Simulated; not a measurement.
# Ligand exchange: GaH2F + ZnH(NH2) → GaH2(NH2) + ZnHF

Species: GaH2F `[F][GaH2]`, singlet; ZnH(NH2), singlet; GaH2(NH2), singlet; ZnHF `[F][ZnH]`, singlet. The partners trade F for NH2: Ga–F and Zn–NH2 bonds give way to Ga–NH2 and Zn–F.

Shapes, held fixed at every level: PBE0-D4/def2-TZVP. Programs: an electronic-structure code. The zero-point and thermal change to 298 K, harmonic and unscaled (PBE0-D4/def2-TZVP), is +3.0 kJ/mol.

Estimate ΔH(298 K) of this reaction.

wB97X-V/def2-TZVPP gives ΔH(298 K) = -18.7 kJ/mol; the levels span -24.2 to -18.7. The median of the levels is -19.3. No measured value is set beside it here. Relativity is left out for Ga, Zn unless named. Core time is wall time times threads, on shared x86 and Arm servers, and rough.

```csv
level,kind,ΔH(298 K) (kJ/mol),core time (sum over the molecules)
HF/def2-SVP,Hartree–Fock,-24.2,–
PBE-D4/def2-TZVPP,GGA,-18.7,10 s
r2SCAN-D4/def2-TZVPP,meta-GGA,-19.0,18 s
B3LYP-D4/def2-TZVPP,global hybrid,-19.3,15 s
BHLYP-D4/def2-TZVPP,global hybrid,-20.3,15 s
r2SCAN0-D4/def2-TZVPP,global hybrid,-19.3,19 s
wB97X-V/def2-TZVPP,range-separated hybrid,-18.7,24 s
```

Cost: 32 timed runs behind this (inputs of 3 to 6 atoms) took 0.4 to 27 s of wall time each (median 1.6 s), on 2 to 4 threads of AMD EPYC 7R13 or AMD EPYC 9R45 (where recorded). Some hosts were shared, so the times are rough. The program was a development build.
